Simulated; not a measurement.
`BN(C)[SiH2][SiH3]` → `BN(C)[SiH3]` + `[SiH2]` at 400 K and 1 bar (silylene loss).

Isolated molecules relaxed with PBE0-D4/def2-TZVP; ΔE leaves out vibrations. CCSD(T)/CBS is the MP2 limit (def2-TZVPP, def2-QZVPP) plus CCSD(T) − MP2 in def2-TZVPP, frozen cores. This one scheme is used for every species. One conformer a species, not always the lowest.

```csv
species,CCSD(T)/CBS energy (Eh),H − E (kJ/mol),S (J/(mol·K))
`BN(C)[SiH2][SiH3]`,-701.75815,326.7,421.8
`BN(C)[SiH3]`,-411.47782,271.1,354.8
`[SiH2]`,-290.19011,44.2,218.1
```

H − E and S are ideal-gas, rigid-rotor, harmonic terms from PBE0-D4/def2-TZVP, for one conformer and one mirror image of each species. 1 Eh = 2625.50 kJ/mol, R = 8.31446 J/(mol·K).

Q: By hand: ΔE, ΔH, ΔS and ΔG.

A: ΔE = (-411.47782) + (-290.19011) − (-701.75815) = 0.09022 Eh = 236.9 kJ/mol. Δ(H − E) = 271.1 + 44.2 − 326.7 = -11.4, so ΔH = 225.5 kJ/mol. ΔS = 354.8 + 218.1 − 421.8 = 151.1 J/(mol·K). ΔG = 225.5 − 400 × (151.1)/1000 = 165.1 kJ/mol.

Q: By hand: the equilibrium constant, and the temperature at which ΔG would vanish if ΔH and ΔS stayed fixed.

A: log₁₀ K = −ΔG/(RT ln 10) = -21.6. ΔG = 0 at ΔH/ΔS = 1492 K.

The number of gas molecules changes by +1, which sets the sign of ΔS. A doubt of 5 kJ/mol in ΔE shifts log₁₀ K by 0.7 here. Other conformers and mirror images would add mixing entropy, several J/(mol·K) or more a flexible species. Modes under 60 cm⁻¹, often nearly free rotors, make the harmonic entropy too high. These are equilibria of isolated gas molecules and say nothing of rates. Largest T1 diagnostic: 0.014 (customary marks: 0.02 for closed shells, 0.045 for open ones).

Wall-clock times of runs on species here (3 to 15 atoms): CCSD(T)/def2-QZVPP single point, 2.1 s on 2 threads; PBE0-D4/def2-TZVP relaxation (3 runs), 1.3 to 52 s each on 2 to 4 threads; MP2/def2-QZVPP single point (2 runs), 40 to 41 s each on 2 to 4 threads; CCSD(T)/def2-TZVPP single point (3 runs), 0.35 s to 18 min each on 2 to 4 threads. The processor was Arm Neoverse V1 (where recorded). Some hosts were shared with other jobs. The program was a development build.
